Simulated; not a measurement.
One change: `[CH3][Zn][CH2][InH2]` becomes `C[CH2][Zn][CH3]`.

PBE0-D4/def2-TZVP geometries, multiplicity 1. Each molecule was computed in one conformer, which needn't be the lowest.

Elements past krypton have def2 core potentials. Scalar relativity is left out up to krypton.

| property | `[CH3][Zn][CH2][InH2]` |
| --- | --- |
| HOMO energy (PBE/def2-TZVPP) / eV | -5.92 |
| LUMO energy (PBE/def2-TZVPP) / eV | -2.20 |
| LUMO energy (PBE0/def2-TZVPP) / eV | -1.48 |
| HOMO energy (B3LYP/def2-TZVPP) / eV | -6.74 |
| HOMO–LUMO gap (B3LYP/def2-TZVPP) / eV | 4.99 |
| size of the dipole moment (ωB97M-V/def2-TZVPP) / D | 1.09 |

Problem. What does the change do to each property? (Best estimate.)

Solution. The calculation gave: 
```json
{"property": "HOMO energy (PBE/def2-TZVPP) / eV", "`C[CH2][Zn][CH3]`": "-5.65", "shift": "0.27"}
{"property": "LUMO energy (PBE/def2-TZVPP) / eV", "`C[CH2][Zn][CH3]`": "-0.69", "shift": "1.51"}
{"property": "LUMO energy (PBE0/def2-TZVPP) / eV", "`C[CH2][Zn][CH3]`": "0.05", "shift": "1.53"}
{"property": "HOMO energy (B3LYP/def2-TZVPP) / eV", "`C[CH2][Zn][CH3]`": "-6.56", "shift": "0.18"}
{"property": "HOMO–LUMO gap (B3LYP/def2-TZVPP) / eV", "`C[CH2][Zn][CH3]`": "6.32", "shift": "1.33"}
{"property": "size of the dipole moment (ωB97M-V/def2-TZVPP) / D", "`C[CH2][Zn][CH3]`": "0.13", "shift": "-0.96"}
```

With PBE0 the HOMO rises by 0.19 eV and the LUMO rises by 1.53 eV, so the gap widens by about 1.34 eV. PBE moves the HOMO by 0.27 eV and ωB97M-V by 0.12 eV. Dipoles are sizes alone; their direction can turn.

Positive LUMOs are unbound, so they and the gaps depend on the basis.

B3LYP here is the variant with VWN-RPA as its local correlation; programs differ in this.

Wall times of runs on species here (11 to 12 atoms): PBE0-D4/def2-TZVPP single point (2 runs), 4.5 to 11 s each on 2 to 4 threads; PBE0-D4/def2-TZVP vibrational analysis (2 runs), 99 s to 3.6 min each on 2 to 4 threads, plus one NVIDIA H100 GPU for one of the runs. They ran on AMD EPYC 7R13 or Arm Neoverse V2. The hosts and some GPUs were shared with other jobs. The program was a development build.
